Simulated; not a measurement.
Exchange energies: the exact (Fock) value of the Kohn-Sham orbitals and density-functional approximations, as 100 (|E| - |E exact|)/|E exact|, negative where the magnitude is too small. Species: Rh41+ [He] 2s2; Mg [Ne] 3s2; S4+ [Ne] 3s2. Method: non-relativistic Kohn-Sham, LDA (Slater exchange, Perdew-Wang correlation), spin-polarised, spherical densities, point nucleus; computed with a radial shooting solver on a logarithmic mesh with Libxc functionals. Every spin shell is full or empty, so the densities are truly spherical. Functionals are evaluated on that one density, not self-consistently.

| functional | Rh41+ | Mg | S4+ |
|---|---|---|---|
| exact (hartree) | -36.2328 | -15.9138 | -23.4550 |
| LDA | -12.38 | -8.49 | -8.17 |
| B88 | -0.08 | +0.20 | +0.06 |
| RPBE | +0.57 | +0.34 | +0.11 |
| PW91 | -0.57 | +0.07 | -0.07 |
| WC | -2.87 | -1.57 | -1.60 |
| AM05 | -9.80 | -7.30 | -7.09 |
| B86b | -0.03 | +0.33 | +0.16 |
| APBE | +0.65 | +0.89 | +0.68 |
| revTPSS | +0.35 | -0.14 | -0.41 |
| SCAN | -0.47 | +0.37 | +0.25 |
| r2SCAN | -0.57 | +0.16 | -0.01 |
| Tao-Mo | +0.73 | +0.21 | -0.07 |
| TASK | -3.50 | -2.91 | -3.09 |
| MVS | -0.81 | -0.10 | -0.31 |

Cost: 3 timed runs behind this took 0.05 to 0.09 s of wall time each, on one thread (processor not recorded).
